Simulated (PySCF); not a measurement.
Numbering as in the mapped SMILES `[CH3:1][C:2]([CH3:3])([CH3:4])[c:5]1[cH:6][cH:7][cH:8][cH:9][cH:10]1`. Each H is labelled by its parent atom.

GIAO PBE0/pcSseg-1 shifts (PySCF, gas phase, non-relativistic, equivalent atoms averaged), each against references optimised in the same way as the molecule (TMS).

On the GFN2-xTB geometry: C5 156.4, C7/C9 133.7, C8 131.1, C6/C10 130.7, C2 36.5, C1/C3/C4 33.3, H(C6)/H(C10) 7.66, H(C7)/H(C9) 7.63, H(C8) 7.50, H(C1)/H(C3)/H(C4) 1.34 ppm.

**Question.** What changes on the PBE0-D3(BJ)/def2-SVP geometry?

**Answer.** 
```json
{"atoms": "C5", "δ (ppm)": "156.2", "change": "-0.2"}
{"atoms": "C7/C9", "δ (ppm)": "133.5", "change": "-0.2"}
{"atoms": "C8", "δ (ppm)": "131.2", "change": "+0.1"}
{"atoms": "C6/C10", "δ (ppm)": "131.0", "change": "+0.3"}
{"atoms": "C2", "δ (ppm)": "35.0", "change": "-1.5"}
{"atoms": "C1/C3/C4", "δ (ppm)": "33.0", "change": "-0.3"}
{"atoms": "H(C6)/H(C10)", "δ (ppm)": "7.49", "change": "-0.17"}
{"atoms": "H(C7)/H(C9)", "δ (ppm)": "7.43", "change": "-0.20"}
{"atoms": "H(C8)", "δ (ppm)": "7.32", "change": "-0.18"}
{"atoms": "H(C1)/H(C3)/H(C4)", "δ (ppm)": "1.27", "change": "-0.07"}
```

Bonds between heavy atoms that differ most (equivalent bonds averaged): C5–C6 1.391 → 1.401 Å, C6–C7 1.384 → 1.394 Å, C7–C8 1.383 → 1.393 Å, C2–C5 1.521 → 1.530 Å. Mean change of bonds to hydrogen: C–H +0.013 Å.

Run times: two timed runs behind this (PBE0/pcSseg-1 NMR shielding; inputs of 24 atoms) needed 52 s of wall time each, on one thread (processor not recorded).
